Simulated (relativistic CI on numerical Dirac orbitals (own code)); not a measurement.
## Energy levels of Pd¹⁰⁺

Computed by Dirac-Coulomb-Breit CI, separate exchange-only KLI orbitals for each configuration, a model potential for QED, valence Slater integrals scaled by 0.9, P86 correlation estimate, and configurations built on the next ion tied to the tabulated ionisation energy (semi-empirical) (own radial code, finite nucleus).

Configuration list (outside the closed core [Ar] 3d10): 4s2 4p6, 4s2 4p5 4d, 4s2 4p5 5s, 4s2 4p5 5p, 4s2 4p5 5d, 4s2 4p5 6s, 4s2 4p5 4f, 4s2 4p5 5f, 4s2 4p4 4d2, 4s 4p6 4d, 4p6 4d2, 4s 4p6 4f, 4s2 4p4 4f2, 4s 4p5 4d2, 4s2 4p4 4d 5s, 4s2 4p4 4d 4f, 4p6 4f2, 4s 4p6 5s, 4s 4p5 4d 5s, 4s 4p6 5p, 4s2 4p4 5s2, 4s 4p5 4d 4f, 4s2 4p4 4f 5s, 4s2 4p5 6p. Levels of other configurations are missing.

```
No.  Configuration  Term  J  E (cm⁻¹)   %   Next component (%)  Lifetime (s)
  1        4s2 4p6    1S  0         0  98     2 4s2 4p4 4d2 1S              
  2     4s2 4p5 4d   3P°  0    407667  99     1 4s 4p5 4d2 3P°              
  3     4s2 4p5 4d   3P°  1    413262  93                6 3D°      1.68e-08
  4     4s2 4p5 4d   3P°  2    424430  77               18 3D°      5.66e-03
  5     4s2 4p5 4d   3F°  4    429320  99  1 4s2 4p4 4d 4f 3F°              
  6     4s2 4p5 4d   3F°  3    430204  73               16 1F°      8.62e-01
  7     4s2 4p5 4d   3F°  2    436640  42               37 1D°      1.71e-02
  8     4s2 4p5 4d   3D°  3    450352  63               36 1F°      1.62e-02
  9     4s2 4p5 4d   3D°  1    465810  90                6 3P°      1.91e-10
 10     4s2 4p5 4d   3F°  2    471896  54               37 1D°      7.97e-04
 11     4s2 4p5 4d   3D°  2    480963  56               22 1D°      8.33e-04
 12     4s2 4p5 4d   1F°  3    487406  47               26 3D°      5.34e-04
 13     4s2 4p5 4d   1P°  1    582448  96                2 3D°      2.55e-12
 14     4s 4p6 4d‡    3D  1    785682  79    15 4s2 4p4 4d2 3D      1.02e-10
 15     4s 4p6 4d‡    3D  2    788171  77    15 4s2 4p4 4d2 3D      9.96e-11
 16     4s 4p6 4d‡    3D  3    793511  80    15 4s2 4p4 4d2 3D      9.36e-11
 17     4s 4p6 4d‡    1D  2    810990  69    24 4s2 4p4 4d2 1D      1.30e-10
 18     4s2 4p5 5s   3P°  2    843616  99   1 4s 4p5 4d 5s 3P°      5.62e-07
 19     4s2 4p5 5s   1P°  1    849020  57               42 3P°      1.64e-11
 20   4s2 4p4 4d2‡    5D  0    874838  75                23 3P      8.99e-10
 21   4s2 4p4 4d2‡    5S  2    876038  41                33 5D      2.06e-09
 22   4s2 4p4 4d2‡    5D  1    876557  73                14 3P      8.98e-10
 23   4s2 4p4 4d2‡    5D  3    878540  44                43 5F      2.20e-09
 24   4s2 4p4 4d2‡    5S  2    879438  45                26 5D      2.65e-09
 25   4s2 4p4 4d2‡    5F  4    879949  43                40 5D      4.32e-09
 26   4s2 4p4 4d2‡    5F  5    885530  55                34 5G      5.45e-09
 27     4s2 4p5 5s   3P°  0    888085  99   1 4s 4p5 4d 5s 3P°      5.65e-07
 28   4s2 4p4 4d2‡    5D  4    888596  53                21 5F      1.07e-08
 29   4s2 4p4 4d2‡    5D  3    891352  41                23 5F      6.15e-09
 30     4s2 4p5 5s   3P°  1    891497  57               43 1P°      2.41e-11
 31   4s2 4p4 4d2‡    5G  6    892520  89                10 3H      1.10e-02
 32   4s2 4p4 4d2‡    5F  1    892894  39     28 4s2 4p5 4f 3D      1.69e-09
 33   4s2 4p4 4d2‡    5F  2    892952  36                24 3F      3.31e-09
 34   4s2 4p4 4d2‡    3G  4    895819  25     18 4s2 4p5 4f 1G      1.21e-09
 35   4s2 4p4 4d2‡    3G  5    897407  41     37 4s2 4p5 4f 3G      3.53e-10
 36     4s2 4p5 4f    3D  2    897551  23    23 4s2 4p4 4d2 3F      4.62e-10
 37   4s2 4p4 4d2‡    3D  3    898060  28                20 3F      5.00e-10
 38   4s2 4p4 4d2‡    3F  4    898876  42     20 4s2 4p5 4f 3F      1.19e-09
 39     4s2 4p5 4f    3G  3    904739  24    23 4s2 4p4 4d2 3G      8.28e-10
 40   4s2 4p4 4d2‡    5G  5    905326  27     25 4s2 4p5 4f 3G      1.26e-09
 41   4s2 4p4 4d2‡    5F  1    906407  47     27 4s2 4p5 4f 3D      1.11e-10
 42   4s2 4p4 4d2‡    5G  2    909310  39                20 3F      4.04e-10
 43   4s2 4p4 4d2‡    5G  4    909697  37                12 3H      9.44e-10
 44   4s2 4p4 4d2‡    3P  0    910781  57                23 5D      3.33e-10
 45   4s2 4p4 4d2‡    5G  3    913212  70                11 3F      3.89e-10
```

Energies count from the lowest computed level; ° marks odd parity; lifetimes are radiative, by E1, M1, E2, M2, E3 decay to levels of this space only; some are left blank where a channel outside the calculation adds to the decay or the decay crosses a small, uncertain gap. ‡ marks configurations that were not tied to measured data.

The mean weight of the leading LS term, summed over parents, in these 45 levels is 60 %, and that of the leading jj configuration (from the same eigenvectors) 63 %.

Configurations that consist of the next ion and one excited electron were tied to the tabulated ionisation energy; Rydberg ones are usually within 1,000 to 3,000 cm⁻¹ and the lowest ones within about 6,000 (9,000 in d shells), while levels on excited terms of the next ion carry the error of that term, and the other configurations can be misplaced by 10,000 cm⁻¹ or more. Rates follow the energies as ν³ (E1, M1) or ν⁵ (E2), so rates, branching and lifetimes can be off by large factors.

LS names give the leading component of a level, which can be under half, so a name can repeat, a term be missing and a line seem to break the LS rules.

A run of the calculation behind this needed 2.6 s of wall time on one thread (processor not recorded).
